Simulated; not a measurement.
Ionisation ladder of ytterbium, from Yb66+ to Yb69+. Each ion is in the ground configuration listed by NIST, and IE = E(next ion) - E(this ion), with E = 0 for the bare nucleus. Calculated with a radial shooting solver on a logarithmic mesh with Libxc functionals: non-relativistic Kohn-Sham, PBE, spin-polarised, spherical densities, point nucleus; open shells are filled with parallel spins first (spin-orbit coupling, left out, can overturn this in heavy ions); relativity is left out, which matters for an element this heavy.

[
 {"species": "Yb66+", "configuration": "[He] 2s2", "E (hartree)": "-6015.4462", "IE, Delta-SCF (eV)": "15642.0", "IE, NIST (eV)": "17050", "kind": "theory", "error (eV)": "-1408.0"},
 {"species": "Yb67+", "configuration": "[He] 2s1", "E (hartree)": "-5440.6148", "IE, Delta-SCF (eV)": "15921.6", "IE, NIST (eV)": "17365.4", "kind": "theory", "error (eV)": "-1443.8"},
 {"species": "Yb68+", "configuration": "[He]", "E (hartree)": "-4855.5052", "IE, Delta-SCF (eV)": "65469", "IE, NIST (eV)": "70123.0", "kind": "theory", "error (eV)": "-4653.6"},
 {"species": "Yb69+", "configuration": "1s1", "E (hartree)": "-2449.5476", "IE, Delta-SCF (eV)": "66656", "IE, NIST (eV)": "71574.6", "kind": "theory", "error (eV)": "-4919.0"}
]

Reference values: NIST Atomic Spectra Database (exp. = measured, semi-emp. = semi-empirical, theory = theoretical value adopted there). The ionisation energy per charge of the ion left behind rises most, in proportion, at Yb68+ ([He]), from 234.14 to 948.83 eV. Relativity is left out here, which matters for elements this heavy.

Time and hardware: 4 timed runs behind this took 0.04 to 0.07 s of wall time each, on one thread (processor not recorded).
